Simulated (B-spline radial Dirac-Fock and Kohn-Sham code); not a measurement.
Auger decay of the 2p1/2 hole in Ac⁺

System: Ac⁺ in the configuration [Rn] 7s2.

Model: a relativistic independent-particle model: LDA orbitals of the hole state, radiative multipoles to third order, Auger rates from the Coulomb interaction with a continuum orbital, Dirac-Fock energies. Program: a B-spline atomic structure program. Kinetic energies are configuration averages from the vacuum level; the two-hole energies are estimated from single-hole states.

| transition | kinetic energy (eV) | width (meV) | share (%) |
| --- | --- | --- | --- |
| L2-L3N2 | 2020.7 | 238 | 6.1 |
| L2-L3N3 | 2218.3 | 55.3 | 1.4 |
| L2-L3N4 | 2465.9 | 275 | 7.0 |
| L2-L3N5 | 2504.0 | 69.3 | 1.8 |
| L2-L3O2 | 2952.4 | 50.3 | 1.3 |
| L2-L3O4 | 3090.9 | 48.6 | 1.2 |
| L2-M1M2 | 9317.1 | 131 | 3.4 |
| L2-M2M2 | 9642.9 | 128 | 3.3 |
| L2-M2M3 | 10397.5 | 332 | 8.5 |
| L2-M2M4 | 10948.9 | 154 | 3.9 |
| L2-M2M5 | 11089.9 | 232 | 5.9 |
| L2-M3M4 | 11685.4 | 188 | 4.8 |
| L2-M4M4 | 12226.3 | 139 | 3.6 |
| L2-M4M5 | 12376.5 | 568 | 14.5 |
| L2-M2N2 | 13237.1 | 54.5 | 1.4 |
| L2-M2N3 | 13429.5 | 82.2 | 2.1 |
| L2-M2N4 | 13678.4 | 36.6 | 0.9 |
| L2-M2N5 | 13714.5 | 55.0 | 1.4 |
| L2-M3N2 | 13975.0 | 55.7 | 1.4 |
| L2-M3N4 | 14418.7 | 37.1 | 0.9 |
| L2-M4N3 | 14720.4 | 43.4 | 1.1 |
| L2-M4N4 | 14970.3 | 54.6 | 1.4 |
| L2-M4N5 | 15005.0 | 123 | 3.1 |
| L2-M5N4 | 15119.2 | 90.4 | 2.3 |

The listed channels hold 83 % of the non-radiative rate. Summed by principal shells, of 3.91 eV in all: LMM 50.0 %, LMN 21.2 %, LLN 17.7 %, LMO 4.0 %, LLO 3.3 %, LNN 2.1 %.

Values without a named source are computed, but for edge energies of neutral atoms, which are taken from tables.
